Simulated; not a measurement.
## Ligand exchange: C3H5N + Si(CH3)2F2 → C2H2FN + Si(CH3)3F

Species: C3H5N (propanenitrile) `CCC#N`, singlet; Si(CH3)2F2 (difluorodimethylsilane), singlet; C2H2FN (fluoroacetonitrile) `N#CCF`, singlet; Si(CH3)3F (trimethylsilyl fluoride), singlet. The partners trade CH3 for F: C–CH3 and Si–F bonds give way to C–F and Si–CH3.

Shapes, held fixed at every level: PBE0-D4/def2-TZVP. Programs: an electronic-structure code. The zero-point and thermal change to 298 K, harmonic and unscaled (PBE0-D4/def2-TZVP), is -4.8 kJ/mol.

```tsv
level	kind	ΔH(298 K) (kJ/mol)	less CCSD(T)/CBS estimate
HF/def2-SVP	Hartree–Fock	+213.7	-14.0
r2SCAN-D4/def2-TZVPP	meta-GGA	+220.6	-7.1
B3LYP-D4/def2-TZVPP	global hybrid	+217.5	-10.2
BHLYP-D4/def2-TZVPP	global hybrid	+226.4	-1.3
wB97M-V/def2-TZVPP	range-separated hybrid	+219.4	-8.3
CCSD(T)/def2-SVP	coupled cluster or CI	+210.4	-17.3
CCSD/def2-TZVPP	coupled cluster or CI	+225.8	-1.9
CCSD(T)/CBS estimate	coupled cluster or CI	+227.7	0.0
```

The highest level, CCSD(T)/CBS estimate, gives ΔH(298 K) = +227.7 kJ/mol; the levels span +210.4 to +227.7. The column of differences is taken from that level and isn't an error. No measured value is set beside it here. The CBS estimate extrapolates MP2 from def2-TZVPP and def2-QZVPP and adds CCSD(T) − MP2 in the triple-zeta set, cores frozen.

Timing: 28 of the runs behind this (inputs of 6 to 14 atoms) took 0.95 s to 4.2 min of wall time each (median 4.6 s), on 2 to 4 threads of various AMD EPYC and Arm Neoverse processors (where recorded). Some hosts were shared with other jobs. The program was a development build.
